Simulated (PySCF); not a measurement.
Intended: AgF, triplet, at a GFN2-xTB geometry (such geometries of metal compounds can be far from the true shape) (the multiplicity is a formal guess) (core potentials on Ag), CASSCF(6,8)/def2-SVP (PySCF).

Here is a job for PySCF.
```python
from pyscf import gto, scf, mcscf
import numpy

mol = gto.M(
    atom='''
Ag   -0.000000   -0.000000   -0.331953
F     0.000000    0.000000    1.733533
''',
    basis='def2-svp',
    ecp={'Ag': 'def2-svp'},
    charge=0,
    spin=2,
    verbose=3,
)

mf = scf.ROHF(mol)
mf.kernel()
mc = mcscf.CASSCF(mf, 8, 7)
mc.fix_spin_(ss=2.0)
mc.kernel()
occ = numpy.linalg.eigvalsh(mc.fcisolver.make_rdm1(mc.ci, mc.ncas, mc.nelecas))[::-1]
ss = mc.fcisolver.spin_square(mc.ci, mc.ncas, mc.nelecas)[0]
print('natural occupations', occ.round(4), ' <S^2>', round(ss, 4))
```

It wrote (shortened):

```
converged SCF energy = -245.326055781902
Traceback (most recent call last):
  File "input.py", line 20, in <module>
  File "site-packages/pyscf/mcscf/mc1step.py", line 870, in kernel
  File "site-packages/pyscf/mcscf/casci.py", line 875, in check_sanity
  File "site-packages/pyscf/mcscf/casci.py", line 825, in ncore
AssertionError
```

### Question
Why isn't this the intended calculation, and what should change?

### Answer
The active electrons leave an odd number for the core. The run stops with an error: `AssertionError`. Mend: 6 active electrons.
```diff
 mf.kernel()
-mc = mcscf.CASSCF(mf, 8, 7)
+mc = mcscf.CASSCF(mf, 8, 6)
 mc.fix_spin_(ss=2.0)
```
The mended run converges to -245.35885 Eh.
